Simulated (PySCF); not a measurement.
A side-by-side comparison of computed properties.

First species: C2H15NOSi4.
SMILES: `C[SiH2][Si@H](O[SiH3])N(C)[SiH3]`

Second species: C2H15NOSi4.
Numbering: `[CH3:1][CH2:2][Si@H:3]([O:4][SiH3:5])[N:6]([SiH3:7])[SiH3:8]` (hydrogens: H9, H10, H11 on C1; H12, H13 on C2; H14 on Si3; H15, H16, H17 on Si5; H18, H19, H20 on Si7; H21, H22, H23 on Si8)

Levels: PBE0/pcSseg-1 for dipole moment, HOMO energy, LUMO energy and HOMO–LUMO gap; GFN2-xTB for rotational constant A and rotational constant C. Geometries: GFN2-xTB. Each structure is a single optimised conformer of the isolated species, non-relativistic unless stated. Electronic properties by PySCF.

Dipoles, sizes and rotational constants follow the conformer. The torsions of the flexible species, by atom-mapped SMILES:
- `[CH3:1][SiH2:2][Si@H:3]([O:4][SiH3:5])[N:6]([CH3:7])[SiH3:8]`: C1–Si2–Si3–O4 161°, Si2–Si3–O4–Si5 -68°, Si2–Si3–N6–C7 -144°
- `[CH3:1][CH2:2][Si@H:3]([O:4][SiH3:5])[N:6]([SiH3:7])[SiH3:8]`: C1–C2–Si3–O4 178°, C2–Si3–O4–Si5 -160°, C2–Si3–N6–Si7 47°

Values for the first species:

```
Dipole moment         : 1.12 D
HOMO energy           : -7.02 eV
LUMO energy           : -0.19 eV
HOMO–LUMO gap         : 6.83 eV
Rotational constant A : 0.965 GHz
Rotational constant C : 0.559 GHz
```

**Question.** Estimate the same properties for the second species, and the change in each.

**Answer.** 
```tsv
property	first	second	second less first
dipole moment	1.12 D	0.32 D	-0.80 D
HOMO energy	-7.02 eV	-7.70 eV	-0.68 eV
LUMO energy	-0.19 eV	-0.05 eV	+0.14 eV
HOMO–LUMO gap	6.83 eV	7.65 eV	+0.82 eV
rotational constant A	0.965 GHz	0.966 GHz	+0.001 GHz
rotational constant C	0.559 GHz	0.599 GHz	+0.040 GHz
```

On the first: The dipole matches unit charges of opposite sign 0.23 Å apart (1 e·Å = 4.8032 D).

On the second: A dipole of 0.32 D is allowed in C1, and pure rotational transitions are dipole-allowed. The dipole matches unit charges of opposite sign 0.07 Å apart (1 e·Å = 4.8032 D). GFN2-xTB frequencies show an imaginary mode (35i cm⁻¹), so this geometry is no minimum at that level.

Of two timed runs behind this (PBE0/pcSseg-1 NMR shielding; inputs of 23 atoms), the shorter took 70 s of wall time and the longer 87 s, on one thread of Arm Neoverse V1. The hosts were shared, so the times are rough.
